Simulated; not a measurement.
All-electron atom: U IV in [Rn] 5f3.

All-electron calculation, scalar-relativistic Kohn-Sham, LB94 model potential, spin-polarised, spherical densities, finite nucleus; open shells are filled with parallel spins first (spin-orbit coupling, left out, can overturn this in heavy ions); Fermi nuclear charge, rms radius 5.8571 fm. Program: a radial shooting solver on a logarithmic mesh with Libxc functionals.

Energy parts (hartree):
kinetic: 32918.4465
electron-nucleus: -70764.7795
Hartree: 10356.8679
(The LB94 potential has no energy functional, so no total or exchange-correlation energy is given.)

Orbitals (lengths in bohr, moments of r in powers of bohr; <r^-3> diverges for s and p1/2):
orbital,occ.,eigenvalue (hartree),<r^-3>
1s down,1,-4274.038,-
1s up,1,-4274.038,-
2s down,1,-800.8822,-
2s up,1,-800.8818,-
2p down,3,-666.2383,47770
2p up,3,-666.2380,47770
3s up,1,-203.3130,-
3s down,1,-203.3105,-
3p up,3,-165.9235,11580
3p down,3,-165.9204,11580
3d up,5,-133.3172,1288
3d down,5,-133.3153,1288
4s up,1,-52.65460,-
4s down,1,-52.64584,-
4p up,3,-40.48097,3021
4p down,3,-40.47461,3019
4d up,5,-28.14956,307.0
4d down,5,-28.14430,306.8
4f up,7,-15.06993,68.98
4f down,7,-15.06394,68.94
5s down,1,-12.56875,-
5s up,1,-12.56374,-
5p up,3,-8.76400,724.3
5p down,3,-8.76357,726.5
5d up,5,-4.77771,59.43
5d down,5,-4.76675,59.89
6s up,1,-2.87451,-
6s down,1,-2.82983,-
6p up,3,-1.93948,123.0
6p down,3,-1.89752,121.3
5f up,3,-1.23216,5.947
5f down,0,-1.19988,6.057

The highest occupied level is 5f up at -33.529 eV. Summed over all electrons, <r^2> = 51.55 bohr^2, which gives a Langevin (diamagnetic) susceptibility term of -40.8 x 10^-6 cm^3/mol. Spin moment in Bohr magnetons: 3. The spin density at the nucleus is -10.751 e/bohr^3 (1s -0.052, 2s 0.392, 3s -4.886, 4s 8.042, 5s -9.022, 6s -5.225). For comparison, the ionisation energy in NIST's Atomic Spectra Database is 37 eV (measured). In exact Kohn-Sham theory the highest level is minus the ionisation energy, but local and semilocal functionals leave it too shallow, through self-interaction and a potential that decays too fast; potentials with the right tail come closer. The density falls to 0.001 e/bohr^3 at r = 3.58 bohr.

Cost: the run behind this took 0.36 s of wall time on one thread (processor not recorded).
